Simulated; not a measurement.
Rf4+, 100 electrons, occupied as [Rn] 5f14 (the NIST ground configuration).

Method: scalar-relativistic Kohn-Sham, B86b exchange with PBE correlation, spin-polarised, spherical densities, point nucleus; computed with a radial shooting solver on a logarithmic mesh with Libxc functionals.

Energy parts (eV):
total: -1048297.32
kinetic: 1322803.80
electron-nucleus: -2732916.72
Hartree: 377994.16
exchange-correlation: -16178.56

Orbitals (lengths in bohr, moments of r in powers of bohr; <r^-3> diverges for s and p1/2; r(max) is where P^2 peaks):
\begin{tabular}{lrrrrr}
orbital & occ. & eigenvalue (eV) & <1/r> & r(max) & <r^-3> \\ \hline
1s & 2 & -158367.5 & 158.3 & 0.006308 & - \\
2s & 2 & -31151.42 & 37.30 & 0.03932 & - \\
2p & 6 & -24448.54 & 28.35 & 0.03521 & 81840 \\
3s & 2 & -8189.466 & 13.49 & 0.1126 & - \\
3p & 6 & -6381.430 & 11.05 & 0.1191 & 20870 \\
3d & 10 & -5127.502 & 10.07 & 0.09804 & 2028 \\
4s & 2 & -2260.343 & 5.905 & 0.2497 & - \\
4p & 6 & -1674.361 & 4.963 & 0.2740 & 5846 \\
4d & 10 & -1196.362 & 4.466 & 0.2764 & 529.7 \\
4f & 14 & -725.6944 & 4.123 & 0.2350 & 123.3 \\
5s & 2 & -565.0804 & 2.754 & 0.5041 & - \\
5p & 6 & -375.2995 & 2.302 & 0.5696 & 1560 \\
5d & 10 & -208.3635 & 1.942 & 0.6318 & 120.3 \\
5f & 14 & -56.2692 & 1.415 & 0.7412 & 16.50 \\
6s & 2 & -116.5031 & 1.180 & 1.043 & - \\
6p & 6 & -71.4913 & 0.9078 & 1.275 & 252.0 \\
6d & 0 & -35.9880 & 0.6191 & 1.735 & 11.00 \\
7s & 0 & -36.1138 & 0.4937 & 2.391 & - \\
\end{tabular}

The highest occupied level is 5f at -56.269 eV. For comparison, the ionisation energy in NIST's Atomic Spectra Database is 64 eV (theoretical). In exact Kohn-Sham theory the highest level is minus the ionisation energy, but local and semilocal functionals leave it too shallow, through self-interaction and a potential that decays too fast; potentials with the right tail come closer. The density falls to 0.001 e/bohr^3 at r = 3.04 bohr. Summed over all electrons, <r^2> = 42.74 bohr^2, which gives a Langevin (diamagnetic) susceptibility term of -33.8 x 10^-6 cm^3/mol.

Beside tabulated values, note that scalar-relativistic runs lack spin-orbit coupling.

Cost: the run behind this took 0.54 s on one thread (processor not recorded).
